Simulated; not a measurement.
All-electron atom: Au in [Xe] 4f14 5d10 6s1 (the NIST ground configuration). Method: scalar-relativistic Kohn-Sham, r2SCAN, spin-polarised, spherical densities, finite nucleus; open shells are filled with parallel spins first (spin-orbit coupling, left out, can overturn this in heavy ions); meta-GGA in the generalised Kohn-Sham scheme; Fermi nuclear charge, rms radius 5.4371 fm; computed with a radial shooting solver on a logarithmic mesh with Libxc functionals.

Normalised radial functions P(r) = r R(r), r in bohr:

| r | 4f up |
|---|---|
| 0.002163 | 0.0000 |
| 0.002932 | 0.0000 |
| 0.003973 | 0.0000 |
| 0.005385 | 0.0000 |
| 0.007356 | 0.0000 |
| 0.00997 | 0.0001 |
| 0.01351 | 0.0004 |
| 0.01831 | 0.0012 |
| 0.02482 | 0.0035 |
| 0.03363 | 0.0100 |
| 0.04595 | 0.0274 |
| 0.06227 | 0.0691 |
| 0.0844 | 0.1604 |
| 0.1144 | 0.3371 |
| 0.155 | 0.6245 |
| 0.2118 | 1.0044 |
| 0.287 | 1.3360 |
| 0.389 | 1.4548 |
| 0.5272 | 1.2684 |
| 0.7145 | 0.8756 |
| 0.9761 | 0.4600 |
| 1.323 | 0.1835 |
| 1.793 | 0.0522 |
| 2.43 | 0.0099 |
| 3.293 | 0.0011 |
| 4.499 | 0.0001 |
| 6.097 | 0.0000 |
| 8.263 | 0.0000 |

4f up: eigenvalue -81.897 eV, 0 radial nodes, <r> = 0.499 bohr, 90 % of the charge inside 0.800 bohr.

Timing: the calculation behind this needed 0.3 s (wall time) on one thread (processor not recorded).
